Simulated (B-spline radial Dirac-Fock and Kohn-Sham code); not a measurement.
## The free curium atom: differential elastic cross section for electrons at 158 keV

Method: relativistic (Dirac) partial waves in the static field of the Dirac-Fock atom with Furness-McCarthy exchange, without polarisation or absorption potentials. Computed with a radial finite-basis atomic code.

Input of the calculation (task.json; shells as n, l, electrons):

```json
{"items": [{
  "Z": 96,
  "q": 0,
  "cfg": [[1, 0, 2], [2, 0, 2], [2, 1, 6], [3, 0, 2], [3, 1, 6], [3, 2, 10], [4, 0, 2], [4, 1, 6], [4, 2, 10], [4, 3, 14], [5, 0, 2], [5, 1, 6], [5, 2, 10], [5, 3, 7], [6, 0, 2], [6, 1, 6], [6, 2, 1], [7, 0, 2]],
  "A": 247,
  "rrms": 5.8153,
  "do": "elastic",
  "energies": [[158000.0, 0]],
  "theta": [5, 10, 15, 20, 25, 30, 35, 40, 45, 50, 55, 60, 65, 70, 75, 80, 85, 90, 95, 100, 105, 110, 115, 120, 125, 130, 135, 140, 145, 150, 155, 160, 165, 170, 175]
}]}
```

Launch: `python xray2_run.py task.json out`

```
θ (°)  dσ/dΩ (a₀²/sr)  Sherman function
    5            1.98             0.000
   10           0.200             0.000
   15          0.0483             0.003
   20          0.0172             0.009
   25         0.00772             0.020
   30         0.00403             0.033
   35         0.00236             0.045
   40         0.00151             0.051
   45         0.00105             0.047
   50        0.000766             0.034
   55        0.000587             0.009
   60        0.000466            -0.024
   65        0.000381            -0.066
   70        0.000317            -0.113
   75        0.000269            -0.165
   80        0.000231            -0.219
   85        0.000201            -0.274
   90        0.000176            -0.328
   95        0.000156            -0.381
  100        0.000139            -0.429
  105        0.000125            -0.473
  110        0.000113            -0.510
  115        0.000103            -0.540
  120        9.49e-05            -0.560
  125        8.76e-05            -0.571
  130        8.15e-05            -0.571
  135        7.62e-05            -0.560
  140        7.18e-05            -0.536
  145        6.81e-05            -0.501
  150        6.51e-05            -0.455
  155        6.26e-05            -0.397
  160        6.06e-05            -0.331
  165        5.91e-05            -0.256
  170        5.81e-05            -0.174
  175        5.74e-05            -0.088
```

The total elastic cross section is 0.871 a₀², the first transport cross section 0.00371 a₀² and the second, weighted with (3/2) sin²θ, 0.00806 a₀². The mean deflection is ⟨1 − cos θ⟩ = 0.00426, and 0.074 % of the collisions scatter beyond 90°.
